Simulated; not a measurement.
All-electron atom: the magnesium ion Mg2+ in [He] 2p6 3d2 (not the ground configuration). All-electron calculation, Dirac Kohn-Sham, PBE, spin-unpolarised, spherical densities, finite nucleus; open shells fill j = l - 1/2 first; Fermi nuclear charge, rms radius 3.057 fm. Program: a radial shooting solver on a logarithmic mesh with Libxc functionals.

X-ray form factor f0, the Fourier transform of the density (f0(0) = 10):

| sin(theta)/lambda (1/angstrom) | f0 (electrons) |
|---|---|
| 0.05 | 9.653 |
| 0.1 | 8.856 |
| 0.15 | 8.026 |
| 0.2 | 7.359 |
| 0.25 | 6.832 |
| 0.3 | 6.369 |
| 0.4 | 5.482 |
| 0.5 | 4.636 |
| 0.6 | 3.890 |
| 0.8 | 2.787 |
| 1 | 2.126 |
| 1.25 | 1.669 |
| 1.5 | 1.408 |
| 2 | 1.082 |

Cost: the run behind this took 0.05 s of wall time on one thread (processor not recorded).
